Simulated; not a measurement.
He+, 1 electrons, occupied as 1s1 (the NIST ground configuration). All-electron calculation, non-relativistic Kohn-Sham, r2SCAN, spin-polarised, spherical densities, point nucleus; open shells are filled with parallel spins first; meta-GGA in the generalised Kohn-Sham scheme. Program: a radial shooting solver on a logarithmic mesh with Libxc functionals.

Normalised radial functions P(r) = r R(r), r in bohr:

```
   r/bohr * 1s up (the largest magnitude, 1.04, reaches the edge; | marks zero)
  0.05355 |              *
    0.067 |                 *
  0.08449 |                     *
   0.1057 |                         *
   0.1322 |                              *
   0.1668 |                                   *
   0.2086 |                                        *
   0.2631 |                                              *
   0.3292 |                                                  *
   0.4151 |                                                     *
   0.5194 |                                                      *
   0.6498 |                                                    *
   0.8195 |                                               *
    1.025 |                                       *
    1.293 |                            *
    1.617 |                  *
     2.04 |          *
    2.552 |    *
```

1s up: eigenvalue -43.213 eV, 0 radial nodes, <r> = 0.754 bohr, 90 % of the charge inside 1.34 bohr.

The calculation behind this took 0.03 s of wall time on one thread (processor not recorded).
